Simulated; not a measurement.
`N[SiH](F)[O][SbH2]` + H₂ → `N[SiH2]F` + `[OH][SbH2]` at 298.15 K and 1 bar (hydrogenolysis of the Si–O bond).

Program: an electronic-structure code. Geometries: PBE0-D4/def2-TZVP. ΔE: electronic, gas phase. CCSD(T)/CBS is the MP2 limit (def2-TZVPP, def2-QZVPP) plus CCSD(T) − MP2 in def2-TZVPP, frozen cores. This one scheme is used for every species. Elements past krypton have def2 core potentials. For Sb outer-core shells are correlated without core-valence functions, which leaves a few kJ/mol of doubt a bond. Each species was taken in one conformer, which may not be the lowest.

```csv
species,CCSD(T)/CBS energy (Eh),H − E (kJ/mol),S (J/(mol·K))
`N[SiH](F)[O][SbH2]`,-761.92621,172.4,385.3
H₂,-1.17544,35.1,130.4
`N[SiH2]F`,-446.07709,135.7,281.7
`[OH][SbH2]`,-316.98030,82.9,277.2
```

H − E and S are ideal-gas, rigid-rotor, harmonic terms from PBE0-D4/def2-TZVP, for one conformer and one mirror image of each species. The MP2-based limit puts H₂ 0.8 mEh under its directly extrapolated value; such offsets cancel only in part. 1 Eh = 2625.50 kJ/mol, R = 8.31446 J/(mol·K).

**Question.** By hand: ΔE, ΔH, ΔS and ΔG.

**Answer.** ΔE = (-446.07709) + (-316.98030) − (-761.92621) − (-1.17544) = 0.04426 Eh = 116.2 kJ/mol. Δ(H − E) = 135.7 + 82.9 − 172.4 − 35.1 = 11.1, so ΔH = 127.3 kJ/mol. ΔS = 281.7 + 277.2 − 385.3 − 130.4 = 43.2 J/(mol·K). ΔG = 127.3 − 298.15 × (43.2)/1000 = 114.4 kJ/mol.

**Question.** By hand: the equilibrium constant, and the temperature at which ΔG would vanish if ΔH and ΔS stayed fixed.

**Answer.** log₁₀ K = −ΔG/(RT ln 10) = -20.0. ΔG = 0 at ΔH/ΔS = 2947 K, far beyond where these terms or the molecules hold.

ΔH outweighs TΔS. A doubt of 5 kJ/mol in ΔE shifts log₁₀ K by 0.9 here. Other conformers and mirror images would add mixing entropy, several J/(mol·K) or more a flexible species. Modes under 60 cm⁻¹, often nearly free rotors, make the harmonic entropy too high. These are equilibria of isolated gas molecules and say nothing of rates. Largest T1 diagnostic: 0.014 (customary marks: 0.02 for closed shells, 0.045 for open ones).

Wall times of runs on species here (2 to 10 atoms): CCSD(T)/def2-QZVPP single point, 0.15 s on 2 threads; PBE0-D4/def2-TZVPP single point (4 runs), 0.05 to 3.9 s each on 2 to 4 threads; MP2/def2-QZVPP single point (3 runs), 4.6 to 25 s each on 2 to 4 threads; PBE0-D4/def2-TZVP relaxation (4 runs), 0.15 to 73 s each on 2 to 4 threads; CCSD(T)/def2-TZVPP single point (4 runs), 0.1 s to 5.7 min each on 2 to 4 threads; PBE0-D4/def2-TZVP vibrational analysis (4 runs), 0.15 s to 3.2 min each on 2 to 4 threads. The processor was Arm Neoverse V1 (where recorded). Some hosts were shared with other jobs. The program was a development build.
